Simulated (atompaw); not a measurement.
## Building the PAW (atompaw) potential for Bk (Z = 97) (PBE, scalar-relativistic).

atompaw 4.2.0.5 input, output lines left out:

```
Bk 97
GGA-PBE scalarrelativistic loggrid 2001 logderivrange -6 5 276
7 7 6 5 0 0
7 0 1
7 1 0
6 2 0
5 3 9
0 0 0
c
c
c
c
c
v
v
c
c
c
c
v
v
c
c
c
v
c
v
3
3.00 2.95 2.95 1.60
n
n
y
3.75
n
y
0.45
n
custom polynom2 7 10 vanderbiltortho besselshape
4 0 troulliermartins
2.45
3.00
2.20
3.00
3.00
3.00
1.35
1.35
```

All-electron outer shells of the reference configuration (PBE, scalar-relativistic, ld1.x):

```json
{"shell": "5p", "level (eV)": "-258.83", "outermost node (bohr)": "0.37", "outermost maximum (bohr)": "0.64"}
{"shell": "5d", "level (eV)": "-127.88", "outermost node (bohr)": "0.39", "outermost maximum (bohr)": "0.71"}
{"shell": "6s", "level (eV)": "-61.02", "outermost node (bohr)": "0.70", "outermost maximum (bohr)": "1.21"}
{"shell": "6p", "level (eV)": "-30.29", "outermost node (bohr)": "0.80", "outermost maximum (bohr)": "1.47"}
{"shell": "5f", "level (eV)": "-10.09", "outermost node (bohr)": "0.39", "outermost maximum (bohr)": "0.89"}
{"shell": "7s", "level (eV)": "-9.25", "outermost node (bohr)": "1.59", "outermost maximum (bohr)": "3.16"}
{"shell": "6d", "level (eV)": "-6.54", "outermost node (bohr)": "0.96", "outermost maximum (bohr)": "2.28"}
{"shell": "7p", "level (eV)": "-5.11", "outermost node (bohr)": "2.05", "outermost maximum (bohr)": "4.43"}
```

(1) What does a ghost test show?

(2) Is the overlap operator S = 1 + Σ q|β⟩⟨β| positive definite (Bessel basis up to 400 Ry)?

Answers

(1) No extra level below or beside the all-electron valence levels (s, p, d, f tested).

(2) Yes: its lowest eigenvalue is 0.45 (p channel).

Run time: the atompaw run behind this took 11 s on one thread (processor not recorded).
